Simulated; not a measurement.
Results of a calculation; reference values are marked as such.
Task: These are the eigenvalues of the occupied orbitals of an atom or ion with whole-number occupations (hartree). Code: a radial shooting solver on a logarithmic mesh with Libxc functionals. Model: Dirac Kohn-Sham, PBE, spin-unpolarised, spherical densities, point nucleus.

orbital  eigenvalue
1s1/2     -4978.730
2s1/2     -953.4898
2p1/2     -920.7660
2p3/2     -726.9756
3s1/2     -246.0873
3p1/2     -231.3083
3p3/2     -185.9090
3d3/2     -163.3024
3d5/2     -154.4616
4s1/2     -65.59319
4p1/2     -58.83037
4p3/2     -46.62015
4d3/2     -36.10931
4d5/2     -33.92185
4f5/2     -20.07569
4f7/2     -19.47619
5s1/2     -15.62070
5p1/2     -12.87764
5p3/2      -9.77339
5d3/2      -5.79917
5d5/2      -5.33740
6s1/2      -2.90811
6p1/2      -2.08732
6p3/2      -1.57792
5f5/2      -1.04180
5f7/2      -0.97797
6f5/2      -0.22917
6f7/2      -0.22804

Which element is it, and in what charge state? The configuration may be excited. Open shells, if any, are shared by 2j + 1.

Result: Z = 98, californium, charge +2: Cf2+ in [Rn] 5f9 6f1. The list shows which subshells hold electrons but not how many an open one holds; the 1s level, -4978.7 hartree, gives Z - s = 99.8 by -(Z - s)^2/2, which with screening and relativity narrows Z to a few neighbours, and the depths of the outer levels then fix element, charge and occupations together.

Timing: the calculation behind this took 0.23 s of wall time on one thread (processor not recorded).
